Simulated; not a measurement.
The structure below was handed to an optimiser as a first guess. Ge3Se2, start arrangement: linear chain, atoms in the order Ge-Ge-Se-Ge-Se.

```xyz
5

Ge     0.0000     0.0000    -5.0210
Ge     0.0000     0.0000    -2.5105
Se     0.0000     0.0000     0.0000
Ge     0.0000     0.0000     2.5105
Se     0.0000     0.0000     5.0210
```
Charge 0, spin multiplicity 1.

Calculation: B3LYP (VWN5)-D3(BJ)/def2-TZVP, restricted.

After 9 energy evaluations the energy has fallen by 1.63 eV and it ends as separated Ge2Se + GeSe (closest contact Se3···Ge4 3.8 Å). Against the start: No longer counted as bonds: Se3–Ge4 (2.51 → 3.85 Å). The end point (C∞v): not proven a minimum (small imaginary modes left: 12i cm⁻¹).

Final geometry:
```xyz
5

Ge     0.0000     0.0000    -5.1694
Ge     0.0000     0.0000    -2.8007
Se     0.0000     0.0000    -0.6273
Ge     0.0000     0.0000     3.2190
Se     0.0000     0.0000     5.3785
```

Another start of this set ends 3.77 eV lower at this level (three-dimensional, 8 bonds (2 Ge with 3 neighbours, 1 Ge with 4 neighbours, 2 Se with 3 neighbours); C2v). The multiplicity was held at 1; other spin states were not compared, and one may lie lower. Distances between the pieces and their soft modes are only loosely converged. Bonds are judged by distance (1.2 times the sum of covalent radii, 1.32 for bridging hydrogen, 1.5 where pieces are held stiffly; atoms across a flat four-ring of two O, N, S or halogen bridges, and doubly bridged s-block atoms, are not joined).
